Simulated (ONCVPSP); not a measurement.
# Pseudopotential generation for thorium: ONCV, PBE, scalar-relativistic.

| Item | Value |
| --- | --- |
| Element | thorium |
| Generator | ONCVPSP 4.0.1 |
| Type | optimised norm-conserving Vanderbilt (ONCV) |
| Functional | PBE |
| Relativity | scalar-relativistic |
| Frozen core | [Xe] 4f14 |
| Valence charge | 22 |
| Reference configuration | 5d10 6s2 6p6 6d2 7s2 |
| Partial waves | 6s+7s: rc 2.50 bohr, ncon 5, nbas 8, qcut 4.3 1/bohr, 2 projectors; 6p: rc 2.10 bohr, ncon 4, nbas 7, qcut 4.3 1/bohr, 1 projector; 5d+6d: rc 1.25 bohr, ncon 4, nbas 9, qcut 10.2 1/bohr, 2 projectors; f scattering state at 0.36 Ha: rc 2.60 bohr, ncon 3, nbas 8, qcut 3.8 1/bohr, 2 projectors, debl 2.7 Ha |
| Local potential | polynomial inside 0.95 bohr (lpopt 4, dvloc0 -1 Ha) |
| Core correction | Teter function, fcfact 2.75, rcfact 1.05 |

In the f channel the program set the typed energies aside and used -0.140, 2.560 Ha.

All-electron outer shells of the reference configuration (PBE, scalar-relativistic, ld1.x):

| shell | level (eV) | outermost node (bohr) | outermost maximum (bohr) |
| --- | --- | --- | --- |
| 5d | -90.90 | 0.44 | 0.83 |
| 6s | -45.89 | 0.81 | 1.42 |
| 6p | -23.33 | 0.93 | 1.67 |
| 7s | -4.41 | 1.82 | 3.53 |
| 6d | -3.08 | 1.13 | 2.43 |

Calculated quality:

| Item | Value |
| --- | --- |
| Cutoffs needed | 40 Ha and 45 Ha (the cutoffs (Ha) at which the residual kinetic energy of the hardest occupied pseudo-wave falls to 1 and 0.1 mHa per electron) |
| Ghost test | ghosts flagged at negative energy: s at -242.2 eV, p at -160.8 eV, f at -325.4 eV; no localised positive-energy state flagged; a true bound ghost makes a file unfit for plane-wave use |
| Configuration tests | 1 of 4 tests not solved or not reliable |
| rms error of d²Exc/dni dnj | 3.28 mHa without and 2.54 mHa with the model core |

Generation and tests took about 6.1 s on one core of a shared server CPU.
